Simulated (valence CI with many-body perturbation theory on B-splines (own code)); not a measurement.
## Cn⁸⁰⁺: magnetic and hyperfine properties of the levels

Computed by valence CI with perturbative core correlation (CI+MBPT): four valence electrons over a frozen Dirac-Fock core [Ar] 3d10, a basis of 11 s, 11 p, 10 d, 8 f, 5 g, 2 h functions for each j, with the one-electron correlation potential Σ1, the two-electron term Σ2, the three-electron term Σ3, Breit, model QED; selected CI, second order for the rest, scaled by the run's own slope (own B-spline code, finite nucleus).

No measured spectrum was set against this ion. As an estimate, large intervals hold to a few tenths of a per cent, small ones and those within an open d or f shell to about a per cent. Among the levels kept, up to 630 cm⁻¹ of a level comes from second order outside the variational space, and about a tenth of that is noise between levels of different J, which matters for small intervals. The start configuration was taken from a lighter ion of the sequence.

A/g_I is the dipole constant over the nuclear g factor μ/I (μ in nuclear magnetons, uniformly magnetised nucleus), B/Q the quadrupole constant per barn. Both hold the static response of the core; the bare values leave it out. Large factors of s and p1/2 electrons are usually good to 5 to 10 %; those of open d and f shells near neutrality can be off by tens of per cent, and small factors of p3/2, d and f electrons come from cancelling terms and can be off by a factor of two or in sign, in half-filled shells by more. B is blank for J = 1/2, where it vanishes, and for nearly pure S terms. Energies count from the lowest level. Levels with J = 0 are left out.

Levels are named by their leading jj configuration (3d3/2^4 stands for four electrons in 3d with j = 3/2), which in mixed levels can hold well under half, so a name can repeat and another be missing. Letters in brackets count levels of one name in rising energy.

```
                         Level  E (Ry)      g  A/g_I (MHz)  A/g_I bare  B/Q (MHz/b)  B/Q bare
        (4s^2 4p1/2 4p3/2) J=1   69.64  1.488     -1950000    -1920000       365000    357000
        (4s^2 4p1/2 4p3/2) J=2   70.14  1.153      2550000     2490000       706000    691000
        (4s 4p1/2^2 4p3/2) J=2   85.10  1.495      5520000     5380000       711000    696000
        (4s 4p1/2^2 4p3/2) J=1   86.89  1.121     -4790000    -4680000       385000    377000
        (4s^2 4p1/2 4d3/2) J=2   91.30  0.749      2460000     2400000       153000    152000
        (4s^2 4p1/2 4d3/2) J=1   93.91  0.839     -2270000    -2210000        78800     77900
        (4s^2 4p1/2 4d5/2) J=2  105.18  1.278     -1440000    -1410000        99600     97200
        (4s^2 4p1/2 4d5/2) J=3  105.37  1.098      1600000     1560000       110000    108000
        (4s 4p1/2^2 4d3/2) J=1  106.94  0.472     -5120000    -5000000        69700     68900
        (4s 4p1/2^2 4d3/2) J=2  107.50  1.099      5420000     5290000       137000    136000
        (4s 4p1/2^2 4d5/2) J=3  120.47  1.325      3550000     3470000       109000    106000
        (4s 4p1/2^2 4d5/2) J=2  121.54  1.040     -3450000    -3360000        89000     86800
        (4s^2 4p1/2 4f5/2) J=3  127.85  0.810      1580000     1550000        41100     36400
        (4s^2 4p1/2 4f5/2) J=2  128.76  0.877     -1520000    -1480000        21700     18300
        (4s^2 4p1/2 4f7/2) J=3  132.45  1.192     -1090000    -1060000        30300     23200
        (4s^2 4p1/2 4f7/2) J=4  132.52  1.071      1180000     1160000        28000     20100
            (4s^2 4p3/2^2) J=2  140.28  1.316       302000      290000        27200     26700
        (4s 4p1/2^2 4f5/2) J=2  143.53  0.647     -3510000    -3420000        15000     11600
        (4s 4p1/2^2 4f5/2) J=3  143.77  1.046      3540000     3450000        21000     16800
        (4s 4p1/2^2 4f7/2) J=4  147.88  1.242      2680000     2620000        14200      6600
        (4s 4p1/2^2 4f7/2) J=3  148.42  1.013     -2600000    -2530000        13000      6250
    (4s 4p1/2 4p3/2^2) J=2 [a]  153.99  1.547      3010000     2930000        75800     74300
        (4s 4p1/2 4p3/2^2) J=3  155.27  1.315      5250000     5120000        11500     11400
    (4s 4p1/2 4p3/2^2) J=1 [a]  157.03  1.302      4270000     4160000      -496000   -485000
    (4s 4p1/2 4p3/2^2) J=2 [b]  157.09  1.084       220000      211000       -37600    -36900
    (4s 4p1/2 4p3/2^2) J=1 [b]  157.32  1.325      3730000     3640000       424000    415000
        (4s^2 4p3/2 4d3/2) J=2  163.14  1.048       127000      124000       -15800    -15400
        (4s^2 4p3/2 4d3/2) J=3  163.30  1.063       270000      264000       850000    834000
        (4s^2 4p3/2 4d3/2) J=1  163.42  1.078       307000      299000      -348000   -341000
         (4p1/2^2 4p3/2^2) J=2  172.45  1.302       478000      459000        27500     27000
        (4s^2 4p3/2 4d5/2) J=4  174.30  1.236       148000      144000       866000    847000
        (4s^2 4p3/2 4d5/2) J=2  175.09  1.209        88400       87800      -481000   -471000
(4s 4p1/2 4p3/2 4d3/2) J=1 [a]  175.32  1.093      1780000     1730000      -335000   -328000
(4s 4p1/2 4p3/2 4d3/2) J=2 [a]  175.41  1.059      1480000     1440000      -101000    -98700
```

The run behind this took 2.4 min of wall time on one thread of Arm Neoverse V2. The host was shared with other jobs, which can slow a run.
